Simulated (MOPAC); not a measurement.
MOPAC input (PM3):

```
PM3 1SCF GEO-OK AUX(PRECISION=9) THREADS=1
ClCs

Cs   -0.00000000 1   -0.00000000 1   -0.69879300 1
Cl    0.00000000 1    0.00000000 1    2.26080100 1
```

From the output:

```
                                                       MOPAC v23.2.5 Linux

          FINAL HEAT OF FORMATION =        -51.09013 KCAL/MOL =    -213.76111 KJ/MOL

          COSMO AREA              =        206.98 SQUARE ANGSTROMS
          COSMO VOLUME            =        275.99 CUBIC ANGSTROMS

          IONIZATION POTENTIAL    =          6.954300 EV
          HOMO LUMO ENERGIES (EV) =         -6.954 -0.177
          NO. OF FILLED LEVELS    =          4
          MOLECULAR WEIGHT        =        168.3584         POINT GROUP:  C*v

          MOLECULAR DIMENSIONS (Angstroms)

            Atom       Atom       Distance
           Cl     2   Cs     1     2.95959
           Cl     2   Cs     1     0.00000
           Cs     1   Cl     2     0.00000

          SCF CALCULATIONS        =          1

   ATOM   CHEMICAL          X               Y               Z
  NUMBER   SYMBOL      (ANGSTROMS)     (ANGSTROMS)     (ANGSTROMS)

     1      Cs         -0.00000000  *  -0.00000000  *  -0.69879300  *
     2      Cl          0.00000000  *   0.00000000  *   2.26080100  *

                             CARTESIAN COORDINATES

   1   Cs       -0.000000000    -0.000000000    -0.698793000
   2   Cl        0.000000000     0.000000000     2.260801000

           Empirical Formula: Cs Cl  =     2 atoms

      MOLECULAR POINT GROUP   :   C*v

                  EIGENVALUES
 -50.85740  -6.95965  -6.95430  -6.95430  -0.17709   1.16585   1.16585   2.08257

              NET ATOMIC CHARGES AND DIPOLE CONTRIBUTIONS

  ATOM NO.   TYPE          CHARGE      No. of ELECS.   s-Pop       p-Pop
    1         Cs           0.893706        0.1063     0.00451     0.10178
    2         Cl          -0.893706        7.8937     1.97500     5.91870
 DIPOLE           X         Y         Z       TOTAL
 POINT-CHG.     0.000     0.000   -12.705    12.705
 HYBRID         0.000     0.000    -0.012     0.012
 SUM            0.000     0.000   -12.716    12.716

          ATOMIC ORBITAL ELECTRON POPULATIONS

     Atom    s        px        py        pz
    1 Cs   0.00451   0.03835   0.03835   0.02509
    2 Cl   1.97500   1.96165   1.96165   1.99540

 **********************
 *                    *
 * JOB ENDED NORMALLY *
 *                    *
 **********************

 == MOPAC DONE ==
```

The geometry given is a B3LYP-D3(BJ)/def2-TZVP minimum.
